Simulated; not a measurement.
Molecule: SiHCl (charge 0, triplet). SMILES: [SiH]Cl

Atoms: Si1, H2, Cl3. Bonds: Si1-H2, Si1-Cl3.

Optimised bond lengths (Å) and angles (degrees) at several levels: HF/def2-TZVP with the program; SVWN5/def2-TZVP with the program; PBE/def2-TZVP with the program; B3LYP-D3(BJ)/def2-TZVP with the program; MP2/def2-TZVP with the program.

```csv
coordinate,HF/def2-TZVP,SVWN5/def2-TZVP,PBE/def2-TZVP,B3LYP-D3(BJ)/def2-TZVP,MP2/def2-TZVP
Si1-H2,1.470,1.507,1.505,1.492,1.478
Si1-Cl3,2.054,2.042,2.064,2.064,2.050
H2-Si1-Cl3,115.3,114.3,115.2,115.1,115.8
```
